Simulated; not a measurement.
Rn, configuration [Xe] 4f14 5d9 6s2 6p6 7s1 (not the ground configuration). All-electron calculation, Dirac Kohn-Sham, PBE, spin-unpolarised, spherical densities, finite nucleus; open shells are shared between the two j in proportion to 2j + 1; Fermi nuclear charge, rms radius 5.6915 fm. Program: a radial shooting solver on a logarithmic mesh with Libxc functionals.

Spin-orbit splittings of the eigenvalues, e(l+1/2) - e(l-1/2), with zeta = 2 splitting/(2l+1) and mean radii in bohr:

| shell | occ. | splitting (eV) | zeta (eV) | <r> j=l-1/2 | <r> j=l+1/2 |
|---|---|---|---|---|---|
| 2p | 6 | 2750 | 1834 | 0.05103 | 0.06045 |
| 3p | 6 | 622.1 | 414.7 | 0.1532 | 0.1703 |
| 3d | 10 | 130.3 | 52.10 | 0.1475 | 0.1526 |
| 4p | 6 | 156.4 | 104.3 | 0.3563 | 0.3915 |
| 4d | 10 | 29.14 | 11.66 | 0.3923 | 0.4033 |
| 4f | 14 | 7.048 | 2.014 | 0.4041 | 0.4099 |
| 5p | 6 | 33.04 | 22.03 | 0.8083 | 0.8904 |
| 5d | 9 | 4.580 | 1.832 | 1.042 | 1.075 |
| 6p | 6 | 4.299 | 2.866 | 2.094 | 2.383 |

The run behind this took 0.23 s of wall time on one thread of Arm Neoverse N1. The host was shared, so the time is rough.
